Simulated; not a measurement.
Reactions of `Cl[SiH2][SiH2][GeH3]`.

Gas-phase electronic energies from the program, PBE0-D4/def2-TZVP geometries. CCSD(T)/CBS is the MP2 limit (def2-TZVPP, def2-QZVPP) plus CCSD(T) − MP2 in def2-TZVPP, frozen cores. This one scheme is used for every species. For Ge outer-core shells are correlated without core-valence functions, which leaves a few kJ/mol of doubt a bond. Scalar relativity is left out up to krypton. One conformer a species, not always the lowest.

Order these by ΔE at CCSD(T)/CBS, lowest first. (Best estimate.)
A. `Cl[SiH2][SiH2][GeH3]` + `[SiH3]N[SiH2]Cl` → `[SiH3]N([SiH2]Cl)[SiH2]Cl` + `[SiH3][GeH3]`
B. `Cl[SiH2][SiH2][GeH3]` + `O[CH2][Zn][F]` → `O[SiH2][SiH2][GeH3]` + `[F][Zn][CH2]Cl`
C. `Cl[SiH2][SiH2][GeH3]` + H₂ → `[SiH3][SiH2][GeH3]` + HCl
D. `Cl[SiH2][SiH2][GeH3]` + `CC(C)[NH][AlH2]` → `[AlH2][NH][SiH2][GeH3]` + `CC(C)[SiH2]Cl`
E. `Cl[SiH2][SiH2][GeH3]` + H₂ → `[SiH3][SiH2]Cl` + GeH₄
F. `Cl[SiH2][SiH2][GeH3]` → `[SiH3][SiH2]Cl` + `[GeH2]`
G. `Cl[SiH2][SiH2][GeH3]` + `BOC[SiH3]` → `[SiH3]C[SiH2]Cl` + `BO[SiH2][GeH3]`
H. `Cl[SiH2][SiH2][GeH3]` + H₂S → `S[SiH2][SiH2][GeH3]` + HCl

G (-45.5 kcal/mol), D (-24.8 kcal/mol), A (-13.6 kcal/mol), B (-8.0 kcal/mol), E (+1.4 kcal/mol), H (+8.2 kcal/mol), C (+17.2 kcal/mol), F (+46.6 kcal/mol).

Largest T1 diagnostic: 0.016, for `O[CH2][Zn][F]`.

Wall-clock times of runs on species here: CCSD(T)/def2-TZVPP single point (19 runs), 0.1 s to 17 min each. They ran on 2 to 4 threads of various AMD EPYC, Arm Neoverse and Intel Xeon processors (where recorded), plus one NVIDIA H100 GPU for one of the runs. Some shared hosts and GPUs; development build.
